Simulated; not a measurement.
F2Zn, charge -1, doublet, geometry from GFN2-xTB (such geometries of metal compounds can be far from the true shape) (a state made from the parent by changing its charge; the spin is typed, not shown lowest) (a gas-phase anion, which may not be bound at this level); PBE0/def2-SVP.

A correct input:

The program was given this input:
Input:
```yaml
crystal:
  periodic: [false, false, false]
  atoms:
    - {symbol: Zn, position_ang: [0.15533084, 0.30763284, 0.31327485]}
    - {symbol: F, position_ang: [-0.49605456, 0.68622001, -1.58187777]}
    - {symbol: F, position_ang: [-0.02171490, -1.71166282, 0.53762827]}
basis:
  gaussian:
    orbitals: def2-SVP
hamiltonian:
  xc: pbe0
total_charge: -1
magnetization: {spin_polarized: true, initial_magnetization: 1}
```

It converges to -1978.25813 Eh.

Edit:
```diff
 total_charge: -1
-magnetization: {spin_polarized: true, initial_magnetization: 1}
+magnetization: {spin_polarized: true, initial_magnetization: 3}
```

Q: What happens when this is run?

A: 3 unpaired electrons were typed, another state of the same parity. The run ends without an error, but with the wrong result: -1977.98004 Eh against -1978.25813 Eh for the correct input (174.5 kcal/mol). Signs: <S^2> 3.76 in place of 0.75.

Edit:
```diff
 crystal:
-  periodic: [false, false, false]
+  periodic: [true, true, true]
   atoms:
```

Q: What happens when this is run?

A: periodic was left true beside a Gaussian basis. The program stops before any SCF cycle: `Error: YAML parse error: error: line 2 column 3: crystal: missing field 'lattice' (a structure is typed as 'lattice' and 'atoms', a molecule's as 'atoms' in Å alone, or read from a run's directory, 'checkpoint')`.

Edit:
Input:
```diff
 hamiltonian:
-  xc: pbe0
+  xc: pb0
 total_charge: -1
```

Q: What does the program do after this edit?

A: The functional is misspelt as pb0. The program stops before any SCF cycle: `Error: YAML parse error: error: line 11 column 7: hamiltonian.xc: unknown variant 'pb0', expected one of 'lda', 'lda-pw', 'pw92', 'pbe', 'pbesol', 'rpbe', 'revpbe', 'blyp', 'pbe0', 'revpbe0', 'b3lyp', 'b3lyp5', 'hse06', 'wpbeh', 'hiss', 'lc_wpbe', 'cam_b3lyp',`.

Edit:
```diff
   xc: pbe0
-total_charge: -1
+total_charge: -1.5
 magnetization: {spin_polarized: true, initial_magnetization: 1}
```

Q: What happens when this is run?

A: The charge isn't a whole number. The program stops before any SCF cycle: `Error: invalid value for 'total_charge': a molecule in open space takes a whole number`.
